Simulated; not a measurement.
Kinetic energies: the exact non-interacting value of the Kohn-Sham orbitals and orbital-free approximations, in hartree. Species: Sc17+ [He] 2s2; Zn [Ar] 3d10 4s2; Al+ [Ne] 3s2; Ac+ [Rn] 7s2. All-electron calculation, non-relativistic Kohn-Sham, exchange-only B88, spin-polarised, spherical densities, point nucleus. Program: a radial shooting solver on a logarithmic mesh with Libxc functionals. Every spin shell is full or empty, so the densities are truly spherical. Functionals are evaluated on that one density, not self-consistently.

functional        Sc17+       Zn      Al+      Ac+
exact           519.053  1778.12  241.686  23722.0
Thomas-Fermi     461.38   1665.1   222.99    22667
von Weizsacker   451.77   877.36   156.52   8101.2
TF + vW          913.15   2542.4   379.51    30769
TF + vW/9        511.58   1762.6   240.38    23567
TF + vW/5        551.74   1840.5   254.30    24288
Perdew 92        511.68   1762.7   240.42    23569
LKT              770.40   2192.8   321.80    27351
PG1              733.66   2106.4   306.97    26548
DePristo-Kress   505.83   1774.6   241.59    23678

Run times: 4 timed runs behind this took 0.11 to 0.44 s of wall time each, on one thread (processor not recorded).
